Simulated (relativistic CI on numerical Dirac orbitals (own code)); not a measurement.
Bh5+ (6d2) in a crystal field

Calculated by Dirac-Coulomb-Breit CI, orbitals from a KLI potential per configuration, a model potential for QED, valence Slater integrals scaled by 0.8, one configuration in a parametric crystal field (own radial code).

Field parameters in Wybourne normalisation: Oh B⁴₀ = 21Dq, B⁴₄ = √(5/14) B⁴₀. The field is a parameter set, without covalency.

S is read from ⟨S²⟩ = S(S + 1).

Levels (cm⁻¹, degeneracy): 0 (2), 876 (3), 11186 (1), 11968 (3), 17746 (3), 19022 (2), 32681 (1), 34026 (1), 35987 (3), 37728 (3), 38564 (2), 42875 (1).

(1) Which field gives this pattern?
A. Oh, 10Dq = 29000 cm⁻¹
B. Oh, 10Dq = 37950 cm⁻¹
C. Oh, 10Dq = 20100 cm⁻¹
D. Oh, 10Dq = 11150 cm⁻¹

Answers

(1) A. Oh, 10Dq = 29000 cm⁻¹, ground level with S = 0.92.
